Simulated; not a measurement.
Reactions of `C[Si]N([SiH3])[SiH3]`.

Computed with an electronic-structure code on PBE0-D4/def2-TZVP structures; ΔE is electronic, products minus reactants. CCSD(T)/CBS is the MP2 limit (def2-TZVPP, def2-QZVPP) plus CCSD(T) − MP2 in def2-TZVPP, frozen cores. This one scheme is used for every species, atoms too. For atomizations the MP2-based limit and the directly extrapolated one differ by several kJ/mol either way, and by 10 to 25 for some Ge, Se and Sn compounds, so smaller differences from it don't rank the levels. No spin–orbit coupling; open shells (•) take unrestricted orbitals. Spin–orbit coupling would lower the free atoms: a little for C, Si. Elements past krypton have def2 core potentials. For In outer-core shells are correlated without core-valence functions, so the limit isn't a true one: a few kJ/mol of doubt a bond, and 10 to 20 or more in all where bonds break to atoms. Each species was taken in one conformer, which may not be the lowest.

(1) Order these by ΔE at CCSD(T)/CBS, lowest first. (Estimate.)
A. `C[Si]N([SiH3])[SiH3]` → `[SiH3]/N=C\[SiH2][SiH3]`
B. `C[Si]N([SiH3])[SiH3]` → `N[SiH]1C[SiH2][SiH2]1`
C. `C[Si]N([SiH3])[SiH3]` + HCl → `[SiH3]N([SiH3])[Si]Cl` + CH₄
D. `C[Si]N([SiH3])[SiH3]` + H₂S → `C[Si]S` + `[SiH3]N[SiH3]`
E. `C[Si]N([SiH3])[SiH3]` → `[SiH3]C1[SiH2]N[SiH2]1`
F. `C[Si]N([SiH3])[SiH3]` → C• + 9 H• + N• + 3 Si•
G. `C[Si]N([SiH3])[SiH3]` + H₂ → `[SiH]N([SiH3])[SiH3]` + CH₄
H. `C[Si]N([SiH3])[SiH3]` + `[OH][In]([F])[SH]` → `C[O][In]([F])[SH]` + `[SiH]N([SiH3])[SiH3]`

Largest T1 diagnostic: 0.016, for `C[O][In]([F])[SH]`.

Answers

(1) C (-1.60 eV), E (-0.73 eV), G (-0.28 eV), D (-0.07 eV), B (+0.07 eV), H (+1.08 eV), A (+1.80 eV), F (+48.41 eV).

Wall times of runs on species here (2 to 14 atoms): PBE0-D4/def2-TZVPP single point (14 runs), 0.05 to 8.5 s each on 2 to 4 threads; PBE0-D4/def2-TZVP vibrational analysis (10 runs), 0.15 s to 3.2 min each on 2 to 4 threads, plus one NVIDIA H100 GPU for one of the runs. They ran on various AMD EPYC, Arm Neoverse and Intel Xeon processors (where recorded). Some hosts and some GPUs were shared, so the times are rough. The program was a development build.
